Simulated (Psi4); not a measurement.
H3Cl3OSiTi (SMILES [SiH3][O][Ti]([Cl])([Cl])[Cl]), singlet, geometry from GFN2-xTB (such geometries of metal compounds can be far from the true shape).

Input for Psi4:
```
memory 2 GB

molecule mol {
0 1
Ti   -0.190886    0.171345    0.167055
Cl    0.102734    2.251626   -0.157005
Cl    0.050074   -0.157095    2.253406
Cl   -2.230463   -0.229565   -0.278133
O     0.860455   -0.772371   -0.753031
Si    1.874933   -1.682997   -1.640855
H     3.062994   -1.903262   -0.803899
H     2.171792   -0.901433   -2.849795
H     1.152149   -2.928412   -1.935859
}

set {
  basis sto-3g
  reference rks
}

energy('svwn')
print_variables()
```

**Question.** What is the computed dipole moment (SVWN/STO-3G (Psi4))?

**Answer.** 5.27 D

**Question.** Give the nuclear repulsion energy at the level SVWN/STO-3G.

**Answer.** 751.2091 Eh

**Question.** Estimate the total energy that SVWN/STO-3G returns for this input.

**Answer.** -2562.437593 Ha

**Question.** Estimate the number of basis functions that SVWN/STO-3G returns for this input.

**Answer.** 62
